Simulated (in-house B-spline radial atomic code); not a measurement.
Cn⁷⁺. Computed with a B-spline radial atomic code. Model: all-electron spherical atom, spin shells full or empty, radial basis limit, no spin-orbit coupling, Breit or QED, empty-state partial waves extrapolated as (l+1/2)^-4, RPA, G0W0 and static COHSEX of the highest shell as one setting changes (uncorrelated shells keep exact exchange).

Configuration taken from the isoelectronic series.

Empty levels are discrete states of a finite basis, so the steps are uneven.

Without the two-electron picture change, core correlation of heavy ions comes too large.

Given: element Cn; charge 7; filled core Rn; hamiltonian one-electron scalar X2C; mean-field start r2SCAN; highest l of empty states 9; nuclear rms radius 6.0716 fm; lowest nl shells left uncorrelated 0; highest mean-field shell 6d up; box radius 8.41 bohr.

Shell: 5f 7 7, 6d 5 0 (electrons up and down).

| highest empty level kept (hartree) | RPA correlation energy (hartree) | G0W0 level (eV) | G0W0 minus most complete (meV) | COHSEX level (eV) | linearised minus solved G0W0 (meV) |
| --- | --- | --- | --- | --- | --- |
| 21.33 | -2.6744 | -104.03 | 362.9 | -106.08 | -99.3 |
| 42.67 | -3.5627 | -104.19 | 205.3 | -106.51 | -107.5 |
| 74.67 | -4.3762 | -104.26 | 138.1 | -106.71 | -111.2 |
| 128 | -5.4314 | -104.31 | 91 | -106.88 | -114 |
| 213.33 | -6.1356 | -104.34 | 58.6 | -106.99 | -115.9 |
| 384 | -7.1809 | -104.36 | 35.3 | -107.06 | -117.3 |
| 640 | ? | ? | ? | ? | ? |
| 1280 | -8.7053 | -104.39 | 9.7 | -107.15 | -118.8 |
| 2560 | -9.2536 | -104.39 | 4 | -107.16 | -119.2 |
| 5333.3 | -9.6593 | -104.4 | 1.5 | -107.17 | -119.3 |
| 12800 | ? | ? | ? | ? | ? |
| 42667 | -10.237 | -104.4 | 0 | -107.18 | -119.4 |

(1) What follows for highest empty level kept = 640?

(2) What follows for highest empty level kept = 12800?

Results:

(1) RPA correlation energy -7.979 hartree; G0W0 level -104.38 eV; G0W0 minus most complete 21.4 meV; COHSEX level -107.11 eV; linearised minus solved G0W0 -118.1 meV.

(2) RPA correlation energy -9.9741 hartree; G0W0 level -104.4 eV; G0W0 minus most complete 0.2 meV; COHSEX level -107.18 eV; linearised minus solved G0W0 -119.4 meV.

Time and hardware: 11 timed runs behind this took 4.6 to 8.4 s of wall time each (median 7 s), on one thread of Intel Xeon Platinum 8259CL (Skylake/Cascade Lake). The hosts were shared, so the times are rough.
